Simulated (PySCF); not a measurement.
PySCF input file for C₃H₃BF₂O, SMILES FB(F)C1=CCO1, r2SCAN/def2-TZVP. The structure is a stationary point at PBE-D3(BJ)/def2-SVP. This is a generated structure with no PubChem entry under its InChIKey; it may be hypothetical. Other conformers were not sampled.

```python
import numpy as np
from pyscf import gto, scf, dft, lo
from pyscf.data import radii
from pyscf.prop.polarizability import rks as pol

mol = gto.M(
    atom='''
    F     1.16649016   -1.85157301    0.00000000
    B    -0.00037721   -1.21623631    0.00000000
    F    -1.11334835   -1.94834517    0.00000000
    C    -0.09445180    0.33294000   -0.00000000
    C    -1.06934234    1.29121747   -0.00000000
    C     0.04520762    2.30039486   -0.00000000
    O     1.00882456    1.19530479   -0.00000000
    H    -2.16371767    1.31490159   -0.00000000
    H     0.16412508    2.92789566    0.90932095
    H     0.16412508    2.92789566   -0.90932094
    ''',
    basis='def2-TZVP',
    charge=0,
    spin=0,
    symmetry=True,
    max_memory=1600,
    verbose=4,
)
mf = dft.RKS(mol, xc='r2scan').density_fit(auxbasis='def2-universal-jkfit')
mf.grids.level = 4
mf.conv_tol = 1e-10
mf.max_cycle = 100
mf.kernel()
mf.analyze()

# [left out here: the lines that compute and print the populations, bond orders and multipoles]
```

Program output:

```
PySCF version 2.14.0

[INPUT] verbose = 4
[INPUT] num. atoms = 10
[INPUT] num. electrons = 52
[INPUT] charge = 0
[INPUT] spin (= nelec alpha-beta = 2S) = 0
[INPUT] symmetry True subgroup None
[INPUT] Mole.unit = angstrom
[INPUT] Symbol           X                Y                Z      unit          X                Y                Z       unit  Magmom
[INPUT]  1 F      1.166490160000  -1.851573010000   0.000000000000 AA    2.204346929400  -3.498965888537   0.000000000000 Bohr   0.0
[INPUT]  2 B     -0.000377210000  -1.216236310000   0.000000000000 AA   -0.000712823591  -2.298353528652   0.000000000000 Bohr   0.0
[INPUT]  3 F     -1.113348350000  -1.948345170000   0.000000000000 AA   -2.103923462736  -3.681838767419   0.000000000000 Bohr   0.0
[INPUT]  4 C     -0.094451800000   0.332940000000   0.000000000000 AA   -0.178488033972   0.629165415913   0.000000000000 Bohr   0.0
[INPUT]  5 C     -1.069342340000   1.291217470000   0.000000000000 AA   -2.020764156002   2.440047385554   0.000000000000 Bohr   0.0
[INPUT]  6 C      0.045207620000   2.300394860000   0.000000000000 AA    0.085430020543   4.347116263757   0.000000000000 Bohr   0.0
[INPUT]  7 O      1.008824560000   1.195304790000   0.000000000000 AA    1.906402126135   2.258798688481   0.000000000000 Bohr   0.0
[INPUT]  8 H     -2.163717670000   1.314901590000   0.000000000000 AA   -4.088833807182   2.484803885855   0.000000000000 Bohr   0.0
[INPUT]  9 H      0.164125080000   2.927895660000   0.909320950000 AA    0.310151451372   5.532920918703   1.718367554829 Bohr   0.0
[INPUT] 10 H      0.164125080000   2.927895660000  -0.909320940000 AA    0.310151451372   5.532920918703  -1.718367535932 Bohr   0.0

nuclear repulsion = 272.487352783033
point group symmetry = Cs
symmetry origin: [3.27067981e-09 1.45363543e-09 3.63408871e-10]
symmetry axis x: [ 1.00000000e+00 -7.94143354e-10  3.94981698e-11]
symmetry axis y: [-7.94143354e-10 -1.00000000e+00 -2.04055361e-10]
[...]
MO #221 (A" #75), energy= 8.49996406082028 occ= 0
MO #222 (A' #147), energy= 8.50932101663584 occ= 0
MO #223 (A" #76), energy= 8.80587744952202 occ= 0
MO #224 (A" #77), energy= 8.89400020161369 occ= 0
MO #225 (A' #148), energy= 8.95905607333812 occ= 0
MO #226 (A' #149), energy= 8.99431550849417 occ= 0
MO #227 (A' #150), energy= 9.02741535832947 occ= 0
MO #228 (A' #151), energy= 9.26637737223729 occ= 0
MO #229 (A' #152), energy= 15.8305331315663 occ= 0
MO #230 (A' #153), energy= 22.2858695785203 occ= 0
MO #231 (A' #154), energy= 22.3834467914796 occ= 0
MO #232 (A' #155), energy= 22.9478302449007 occ= 0
MO #233 (A' #156), energy= 44.0995195781718 occ= 0
MO #234 (A' #157), energy= 57.0643579623559 occ= 0
MO #235 (A' #158), energy= 57.3180746598694 occ= 0
 ** Mulliken pop on meta-lowdin orthogonal AOs  **
 ** Mulliken pop  **
pop of  0 F 1s            1.99996
pop of  0 F 2s            1.77587
pop of  0 F 3s            0.00261
pop of  0 F 4s            0.00076
pop of  0 F 5s            0.00002
pop of  0 F 2px           1.77833
pop of  0 F 2py           1.87476
pop of  0 F 2pz           1.83311
pop of  0 F 3px           0.00098
pop of  0 F 3py           0.00272
pop of  0 F 3pz           0.00101
pop of  0 F 4px           0.00061
pop of  0 F 4py           0.00037
pop of  0 F 4pz           0.00033
pop of  0 F 3dxy          0.00326
pop of  0 F 3dyz          0.00042
pop of  0 F 3dz^2         0.00124
pop of  0 F 3dxz          0.00132
pop of  0 F 3dx2-y2       0.00218
pop of  0 F 4dxy          0.00052
pop of  0 F 4dyz          0.00005
pop of  0 F 4dz^2         0.00020
pop of  0 F 4dxz          0.00014
pop of  0 F 4dx2-y2       0.00029
pop of  0 F 4f-3          0.00020
pop of  0 F 4f-2          0.00004
pop of  0 F 4f-1          0.00002
pop of  0 F 4f+0          0.00002
pop of  0 F 4f+1          0.00007
pop of  0 F 4f+2          0.00001
pop of  0 F 4f+3          0.00006
pop of  1 B 1s            1.99968
pop of  1 B 2s            0.65837
pop of  1 B 3s            0.01042
pop of  1 B 4s            0.00039
pop of  1 B 5s            0.00101
pop of  1 B 2px           0.50086
pop of  1 B 2py           0.71113
pop of  1 B 2pz           0.41877
pop of  1 B 3px           0.02232
pop of  1 B 3py           0.01842
pop of  1 B 3pz           0.00420
pop of  1 B 4px           0.00233
pop of  1 B 4py           0.00157
pop of  1 B 4pz           0.00005
pop of  1 B 3dxy          0.00188
pop of  1 B 3dyz          0.00204
pop of  1 B 3dz^2         0.00064
pop of  1 B 3dxz          0.00484
pop of  1 B 3dx2-y2       0.00467
pop of  1 B 4dxy          0.00178
pop of  1 B 4dyz          0.00031
pop of  1 B 4dz^2         0.00016
pop of  1 B 4dxz          0.00056
pop of  1 B 4dx2-y2       0.00120
pop of  1 B 4f-3          0.00077
pop of  1 B 4f-2          0.00027
pop of  1 B 4f-1          0.00054
pop of  1 B 4f+0          0.00066
pop of  1 B 4f+1          0.00050
pop of  1 B 4f+2          0.00003
pop of  1 B 4f+3          0.00065
pop of  2 F 1s            1.99996
pop of  2 F 2s            1.77736
pop of  2 F 3s            0.00261
pop of  2 F 4s            0.00075
pop of  2 F 5s            0.00002
pop of  2 F 2px           1.79307
pop of  2 F 2py           1.86082
pop of  2 F 2pz           1.83806
pop of  2 F 3px           0.00117
pop of  2 F 3py           0.00238
pop of  2 F 3pz           0.00087
pop of  2 F 4px           0.00059
pop of  2 F 4py           0.00037
pop of  2 F 4pz           0.00033
pop of  2 F 3dxy          0.00354
pop of  2 F 3dyz          0.00056
pop of  2 F 3dz^2         0.00122
pop of  2 F 3dxz          0.00115
pop of  2 F 3dx2-y2       0.00177
pop of  2 F 4dxy          0.00058
pop of  2 F 4dyz          0.00007
pop of  2 F 4dz^2         0.00020
pop of  2 F 4dxz          0.00012
pop of  2 F 4dx2-y2       0.00021
pop of  2 F 4f-3          0.00019
pop of  2 F 4f-2          0.00004
pop of  2 F 4f-1          0.00003
pop of  2 F 4f+0          0.00002
pop of  2 F 4f+1          0.00007
pop of  2 F 4f+2          0.00001
pop of  2 F 4f+3          0.00006
pop of  3 C 1s            1.99991
pop of  3 C 2s            0.99247
pop of  3 C 3s            0.00519
pop of  3 C 4s            0.00061
pop of  3 C 5s            0.00011
pop of  3 C 2px           0.84331
pop of  3 C 2py           1.05465
pop of  3 C 2pz           1.01198
pop of  3 C 3px           0.00745
pop of  3 C 3py           0.00326
pop of  3 C 3pz           0.00200
pop of  3 C 4px           0.00068
pop of  3 C 4py           0.00076
pop of  3 C 4pz           0.00038
pop of  3 C 3dxy          0.00154
pop of  3 C 3dyz          0.00097
pop of  3 C 3dz^2         0.00242
pop of  3 C 3dxz          0.00368
pop of  3 C 3dx2-y2       0.00267
pop of  3 C 4dxy          0.00070
pop of  3 C 4dyz          0.00017
pop of  3 C 4dz^2         0.00028
pop of  3 C 4dxz          0.00006
pop of  3 C 4dx2-y2       0.00058
pop of  3 C 4f-3          0.00105
pop of  3 C 4f-2          0.00005
pop of  3 C 4f-1          0.00112
pop of  3 C 4f+0          0.00060
pop of  3 C 4f+1          0.00035
pop of  3 C 4f+2          0.00016
pop of  3 C 4f+3          0.00033
pop of  4 C 1s            1.99991
pop of  4 C 2s            1.02844
pop of  4 C 3s            0.00347
pop of  4 C 4s            0.00054
pop of  4 C 5s            0.00008
pop of  4 C 2px           1.08298
pop of  4 C 2py           1.01013
pop of  4 C 2pz           1.03676
pop of  4 C 3px           0.00353
pop of  4 C 3py           0.00471
pop of  4 C 3pz           0.00733
pop of  4 C 4px           0.00112
pop of  4 C 4py           0.00085
pop of  4 C 4pz           0.00023
pop of  4 C 3dxy          0.00164
pop of  4 C 3dyz          0.00049
pop of  4 C 3dz^2         0.00214
pop of  4 C 3dxz          0.00058
pop of  4 C 3dx2-y2       0.00126
pop of  4 C 4dxy          0.00022
pop of  4 C 4dyz          0.00006
pop of  4 C 4dz^2         0.00019
pop of  4 C 4dxz          0.00025
pop of  4 C 4dx2-y2       0.00039
pop of  4 C 4f-3          0.00012
pop of  4 C 4f-2          0.00002
pop of  4 C 4f-1          0.00018
pop of  4 C 4f+0          0.00032
pop of  4 C 4f+1          0.00120
pop of  4 C 4f+2          0.00015
pop of  4 C 4f+3          0.00092
pop of  5 C 1s            1.99991
pop of  5 C 2s            1.02934
pop of  5 C 3s            0.00434
pop of  5 C 4s            0.00096
pop of  5 C 5s            0.00006
pop of  5 C 2px           0.85852
pop of  5 C 2py           0.92514
pop of  5 C 2pz           1.13540
pop of  5 C 3px           0.00502
pop of  5 C 3py           0.00541
pop of  5 C 3pz           0.00334
pop of  5 C 4px           0.00015
pop of  5 C 4py           0.00043
pop of  5 C 4pz           0.00081
pop of  5 C 3dxy          0.00205
pop of  5 C 3dyz          0.00229
pop of  5 C 3dz^2         0.00246
pop of  5 C 3dxz          0.00329
pop of  5 C 3dx2-y2       0.00196
pop of  5 C 4dxy          0.00021
pop of  5 C 4dyz          0.00021
pop of  5 C 4dz^2         0.00030
pop of  5 C 4dxz          0.00009
pop of  5 C 4dx2-y2       0.00027
pop of  5 C 4f-3          0.00038
pop of  5 C 4f-2          0.00008
pop of  5 C 4f-1          0.00154
pop of  5 C 4f+0          0.00006
pop of  5 C 4f+1          0.00003
pop of  5 C 4f+2          0.00027
pop of  5 C 4f+3          0.00014
pop of  6 O 1s            1.99995
pop of  6 O 2s            1.69084
pop of  6 O 3s            0.00460
pop of  6 O 4s            0.00057
pop of  6 O 5s            0.00003
pop of  6 O 2px           1.53867
pop of  6 O 2py           1.27668
pop of  6 O 2pz           1.82202
pop of  6 O 3px           0.00223
pop of  6 O 3py           0.00543
pop of  6 O 3pz           0.00503
pop of  6 O 4px           0.00033
pop of  6 O 4py           0.00009
pop of  6 O 4pz           0.00033
pop of  6 O 3dxy          0.00375
pop of  6 O 3dyz          0.00020
pop of  6 O 3dz^2         0.00282
pop of  6 O 3dxz          0.00257
pop of  6 O 3dx2-y2       0.00195
pop of  6 O 4dxy          0.00009
pop of  6 O 4dyz          0.00002
pop of  6 O 4dz^2         0.00035
pop of  6 O 4dxz          0.00013
pop of  6 O 4dx2-y2       0.00017
pop of  6 O 4f-3          0.00002
pop of  6 O 4f-2          0.00000
pop of  6 O 4f-1          0.00008
pop of  6 O 4f+0          0.00012
pop of  6 O 4f+1          0.00020
pop of  6 O 4f+2          0.00002
pop of  6 O 4f+3          0.00008
pop of  7 H 1s            0.84591
pop of  7 H 2s            0.00556
pop of  7 H 3s            0.00286
pop of  7 H 2px           0.00088
pop of  7 H 2py           0.00003
pop of  7 H 2pz           0.00040
pop of  8 H 1s            0.85564
pop of  8 H 2s            0.00559
pop of  8 H 3s            0.00256
pop of  8 H 2px           0.00034
pop of  8 H 2py           0.00030
pop of  8 H 2pz           0.00063
pop of  9 H 1s            0.85564
pop of  9 H 2s            0.00559
pop of  9 H 3s            0.00256
pop of  9 H 2px           0.00034
pop of  9 H 2py           0.00030
pop of  9 H 2pz           0.00063
 [note: PySCF takes these on meta-Lowdin orbitals]
 ** Mulliken atomic charges  **
charge of    0F =     -0.28149
charge of    1B =      0.62900
charge of    2F =     -0.28821
charge of    3C =      0.06052
charge of    4C =     -0.19024
charge of    5C =      0.01553
charge of    6O =     -0.35934
charge of    7H =      0.14436
charge of    8H =      0.13493
charge of    9H =      0.13493
Dipole moment(X, Y, Z, Debye): -1.45944,  2.44230,  0.00000
Mulliken charges [-0.2475  0.5465 -0.2624  0.0919 -0.2747  0.0727 -0.3057  0.1488  0.1152
  0.1152] spin [0. 0. 0. 0. 0. 0. 0. 0. 0. 0.]
lowdin charges [ 0.3448 -0.7871  0.3368 -0.1711 -0.1209 -0.2284  0.2142  0.138   0.1369
  0.1369] spin [0. 0. 0. 0. 0. 0. 0. 0. 0. 0.]
meta_lowdin charges [-0.2815  0.629  -0.2882  0.0605 -0.1902  0.0155 -0.3593  0.1444  0.1349
  0.1349] spin [0. 0. 0. 0. 0. 0. 0. 0. 0. 0.]
IAO charges [-0.3091  0.7298 -0.3163  0.0174 -0.217  -0.0376 -0.3712  0.1738  0.1651
  0.1651] spin [0. 0. 0. 0. 0. 0. 0. 0. 0. 0.]
bond order F1-B2: Mayer 1.195, Wiberg (Lowdin) 2.083
bond order B2-F3: Mayer 1.167, Wiberg (Lowdin) 2.064
bond order B2-C4: Mayer 1.042, Wiberg (Lowdin) 1.159
bond order F3-C4: Mayer 0.012, Wiberg (Lowdin) 0.101
bond order B2-C5: Mayer 0.091, Wiberg (Lowdin) 0.277
bond order C4-C5: Mayer 1.687, Wiberg (Lowdin) 1.762
bond order C4-C6: Mayer 0.030, Wiberg (Lowdin) 0.478
bond order C5-C6: Mayer 1.019, Wiberg (Lowdin) 1.230
bond order B2-O7: Mayer 0.019, Wiberg (Lowdin) 0.131
bond order C4-O7: Mayer 1.014, Wiberg (Lowdin) 1.446
bond order C5-O7: Mayer 0.086, Wiberg (Lowdin) 0.349
bond order C6-O7: Mayer 0.952, Wiberg (Lowdin) 1.312
bond order C5-H8: Mayer 0.944, Wiberg (Lowdin) 0.875
bond order C6-H9: Mayer 0.935, Wiberg (Lowdin) 0.876
bond order C6-H10: Mayer 0.935, Wiberg (Lowdin) 0.876
dipole / D [-1.4594  2.4423  0.    ] traceless quadrupole (Buckingham) / D A [[-4.6886 -2.8951  0.    ]
 [-2.8951  3.976   0.    ]
 [ 0.      0.      0.7125]]
ESP charges [-0.2356  0.5692 -0.2609  0.1579 -0.4743  0.2257 -0.362   0.2209  0.0796
  0.0796]
Isotropic polarizability 51.288834188
Polarizability anisotropy 27.2715014742
 [note: both in bohr^3; PySCF takes this anisotropy from the diagonal elements only, leaving out xy = -3.72, so it lies below the rotation-invariant value]
```

Self-consistency was reached.

Cost: roughly 5 core-minutes.
